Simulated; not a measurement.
Rb3+, configuration [Ar] 3d8 4s2 4p4 4f2 (not the ground configuration). All-electron calculation, scalar-relativistic Kohn-Sham, r2SCAN, spin-polarised, spherical densities, finite nucleus; open shells are filled with parallel spins first (spin-orbit coupling, left out, can overturn this in heavy ions); meta-GGA in the generalised Kohn-Sham scheme; Fermi nuclear charge, rms radius 4.2036 fm. Program: a radial shooting solver on a logarithmic mesh with Libxc functionals.

X-ray form factor f0, the Fourier transform of the density (f0(0) = 34):

| sin(theta)/lambda (1/angstrom) | f0 (electrons) |
|---|---|
| 0.05 | 33.280 |
| 0.1 | 31.588 |
| 0.15 | 29.655 |
| 0.2 | 27.773 |
| 0.25 | 25.961 |
| 0.3 | 24.230 |
| 0.4 | 21.161 |
| 0.5 | 18.668 |
| 0.6 | 16.589 |
| 0.8 | 13.089 |
| 1 | 10.300 |
| 1.25 | 7.940 |
| 1.5 | 6.590 |
| 2 | 5.211 |

Time and hardware: the run behind this took 0.27 s of wall time on one thread (processor not recorded).
